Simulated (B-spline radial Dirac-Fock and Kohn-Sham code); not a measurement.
**Binding energies of Cf¹⁰⁺**

System: the Cf¹⁰⁺ ion, configuration [Xe] 4f14 5d10 5f6 6s2 6p2; nuclear rms radius 5.8435 fm (A = 251).

Calculated with a radial B-spline solver, using relaxed Dirac-Fock hole states (ΔSCF) with Breit and QED corrections and a finite nucleus. Electron correlation is not included. Energies are counted from the vacuum level.

All terms are in eV, carry their sign (relaxation lowers the binding energy) and add up to the binding energy; ⟨r⟩ is the mean radius of the orbital in the initial state.

| subshell | −ε (Koopmans) | relaxation | Breit | self-energy | vacuum polarisation | binding energy | ⟨r⟩ (bohr) |
| --- | --- | --- | --- | --- | --- | --- | --- |
| 1s | 136138.7 | -106.94 | -599.93 | -443.73 | 122.09 | 135110.2 | 0.012 |
| 2s | 26389.3 | -62.46 | -77.07 | -75.90 | 20.37 | 26194.3 | 0.051 |
| 2p1/2 | 25485.1 | -68.81 | -127.74 | -9.19 | 3.03 | 25282.4 | 0.041 |
| 2p3/2 | 20213.8 | -61.33 | -64.54 | -7.07 | -0.58 | 20080.3 | 0.052 |
| 3s | 7006.3 | -34.16 | -15.70 | -17.84 | 4.82 | 6943.4 | 0.133 |
| 3p1/2 | 6593.3 | -35.96 | -26.36 | -2.64 | 0.79 | 6529.1 | 0.125 |
| 3p3/2 | 5347.3 | -31.85 | -12.45 | -1.92 | -0.18 | 5300.9 | 0.145 |
| 3d3/2 | 4707.2 | -35.81 | -11.37 | 1.07 | -0.21 | 4660.9 | 0.125 |
| 3d5/2 | 4465.9 | -34.51 | -7.55 | 0.47 | -0.19 | 4424.1 | 0.130 |
| 4s | 2016.5 | -14.68 | -3.78 | -4.86 | 1.32 | 1994.5 | 0.288 |
| 4p1/2 | 1825.2 | -14.93 | -6.44 | -0.62 | 0.21 | 1803.4 | 0.286 |
| 4p3/2 | 1486.0 | -12.84 | -2.61 | -0.44 | -0.07 | 1470.0 | 0.323 |
| 4d3/2 | 1184.3 | -13.25 | -2.04 | 0.33 | -0.07 | 1169.3 | 0.317 |
| 4d5/2 | 1123.1 | -12.65 | -1.09 | 0.18 | -0.06 | 1109.4 | 0.328 |
| 4f5/2 | 725.1 | -13.77 | -0.18 | 0.31 | -0.05 | 711.4 | 0.312 |
| 4f7/2 | 708.6 | -13.45 | 0.24 | 0.25 | -0.05 | 695.6 | 0.318 |
| 5s | 598.2 | -4.67 | -0.92 | -1.27 | 0.35 | 591.6 | 0.592 |
| 5p1/2 | 517.6 | -4.48 | -1.52 | -0.13 | 0.05 | 511.5 | 0.611 |
| 5p3/2 | 431.1 | -3.53 | -0.54 | -0.08 | -0.02 | 427.0 | 0.686 |
| 5d3/2 | 309.5 | -3.01 | -0.32 | 0.10 | -0.02 | 306.2 | 0.745 |
| 5d5/2 | 296.1 | -2.76 | -0.12 | 0.06 | -0.02 | 293.3 | 0.770 |
| 5f | 162.4 | -1.62 | 0.10 | 0.06 | -0.01 | 160.9 | 0.965 |
| 6s | 205.8 | -0.69 | -0.23 | -0.33 | 0.09 | 204.6 | 1.201 |
| 6p | 166.2 | -0.43 | -0.21 | -0.02 | 0.00 | 165.5 | 1.425 |

For the deepest level, K (1s), the Breit terms make up -0.444 % of the binding energy, QED -0.238 % and orbital relaxation -0.079 %.

Spin-orbit splittings: 2p 5202.1 eV, 3p 1228.2 eV, 3d 236.8 eV, 4p 333.4 eV, 4d 59.85 eV, 4f 15.87 eV, 5p 84.51 eV, 5d 12.94 eV.

Going to the tabulated ground configuration of the next ion removes an electron from O6,7 (5f), computed at 160.9 eV. NIST lists 178 ± 9 eV as the ionisation energy of this species (theoretical), +17.06 eV from the computed value. Where a p, d or f shell is open in either ion the computed value averages over both j values and all terms, while the table refers to the lowest levels; that difference holds spin-orbit splitting (largest in heavy or highly charged ions), term energies where several electrons share open shells, and correlation, and it can reach 10 % or more.
